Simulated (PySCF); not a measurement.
# Computed vibrations of [Nd(NC)2]+

[Nd(NC)2]+ (singlet in the valence; each metal's 4f electrons, 3 of them, lie in its core potential, out of spins and levels). PySCF 2.14.0, RKS PBE0, Nd lcecp-1-SVP with ECP49, N def2-SVP, C def2-SVP; non-relativistic Hamiltonian with scalar-relativistic core potentials where named; density fitting; no spin-orbit coupling. Central differences of gradients.

```xyz
5

Nd    0.0000    0.0000   -0.4218
N     1.7674    0.0000    0.8174
C     2.7228    0.0000    1.5400
N    -1.7674    0.0000    0.8174
C    -2.7228    0.0000    1.5400
```

Run from Python with OMP_NUM_THREADS=2. Where DIIS fails, smearing, a level shift and second-order steps follow.
It took 25 s on 2 threads of Arm Neoverse V2, on a shared host.

Task: What are the harmonic wavenumbers and infrared intensities?

Result: Modes are labelled in C2v; negative numbers are unstable modes, those under 60 cm⁻¹ near the noise; a finer grid moves soft modes by up to 10 cm⁻¹.
```
cm⁻¹  km/mol  symmetry
  58     6.2        a1
 134     0.0        a2
 137     1.1        b2
 139     8.8        b1
 193     6.3        a1
 466   207.8        b2
 469    51.1        a1
2052  1237.4        b2
2083   383.7        a1
```

Task: Is this a minimum?

Result: Yes, within the noise of the softest modes. Ideal gas at 298.15 K and 1 bar: S = 366.0 J/(mol K), Cp = 84.5 J/(mol K), H − H(0 K) = 20.1 kJ/mol (rigid rotor, harmonic modes, spin degeneracy alone, that of the 4f electrons in the core included; the modes under 60 cm⁻¹ make these uncertain).

An lcecp potential fixes the number of 4f electrons, so in runs with it no electron can move into or out of that shell.
